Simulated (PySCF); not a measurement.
Al(Me)(OH)2(SH2) (CH7AlO2S), SMILES S.[CH3][Al]([OH])[OH] (of its parts, which are bonded in the computed structure), neutral, multiplicity 1.

Geometry: r2SCAN-D4/def2-SVP. The structure was generated by enumeration; whether it is a known compound was not checked. The values are those of a single conformer.

Computed with IEF-PCM-B3LYP/def2-SVP in PySCF.

The values are the electrostatic part of the solvation free energy, E(continuum) − E(gas) at the gas-phase geometry, in a cavity of scaled van der Waals radii (PySCF's table); cavitation and dispersion terms are not included. A continuum can't describe solvent molecules that bind to the metal. In vacuum the orbital gap is 7.43 eV. The dipole moment in vacuum is 1.69 D.

Computed values in water (ε = 78.36), toluene (ε = 2.37), cyclohexanone (ε = 15.62):
```tsv
solvent	ε	ΔG(elec) (kcal/mol)	dipole (D)	gap (eV)
water	78.36	-8.5	2.10	7.77
toluene	2.37	-4.1	1.87	7.64
cyclohexanone	15.62	-7.8	2.06	7.76
```
